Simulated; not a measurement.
The numbers below are computed, except where a source is named.
Pd20+, 26 electrons, occupied as [Ar] 3d8.

Code: a radial shooting solver on a logarithmic mesh with Libxc functionals. Model: scalar-relativistic Kohn-Sham, PBE, spin-polarised, spherical densities, finite nucleus; open shells are filled with parallel spins first (spin-orbit coupling, left out, can overturn this in heavy ions); Fermi nuclear charge, rms radius 4.5318 fm.

Energy parts (eV):
total: -132127.572
kinetic: 137230.138
electron-nucleus: -302210.635
Hartree: 36201.149
exchange-correlation: -3348.224

Orbitals (lengths in bohr, moments of r in powers of bohr; r(90%) holds 90 % of the orbital's charge):
| orbital | occ. | eigenvalue (eV) | r(90%) |
|---|---|---|---|
| 1s up | 1 | -24806.04 | 0.0571 |
| 1s down | 1 | -24806.01 | 0.0571 |
| 2s up | 1 | -4158.987 | 0.213 |
| 2s down | 1 | -4154.726 | 0.213 |
| 2p up | 3 | -3796.098 | 0.196 |
| 2p down | 3 | -3792.897 | 0.196 |
| 3s up | 1 | -1214.101 | 0.539 |
| 3s down | 1 | -1208.980 | 0.540 |
| 3p up | 3 | -1094.603 | 0.544 |
| 3p down | 3 | -1089.379 | 0.545 |
| 3d up | 5 | -911.0991 | 0.524 |
| 3d down | 3 | -904.9648 | 0.526 |
| 4s up | 0 | -547.7315 | 1.08 |
| 4s down | 0 | -546.0888 | 1.09 |
| 4p up | 0 | -504.1312 | 1.12 |
| 4p down | 0 | -502.5158 | 1.12 |

The highest occupied level is 3d down at -904.96 eV. Spin moment in Bohr magnetons: 2. For comparison, the ionisation energy in NIST's Atomic Spectra Database is 933 eV (theoretical). In exact Kohn-Sham theory the highest level is minus the ionisation energy, but local and semilocal functionals leave it too shallow, through self-interaction and a potential that decays too fast; potentials with the right tail come closer. The spin density at the nucleus is -3.708 e/bohr^3 (1s -0.395, 2s -9.931, 3s 6.618). The density falls to 0.001 e/bohr^3 at r = 1.14 bohr. The electron density at the nucleus is 1.358e+05 e/bohr^3 (large components only).

Time and hardware: the calculation behind this took 0.13 s on one thread (processor not recorded).
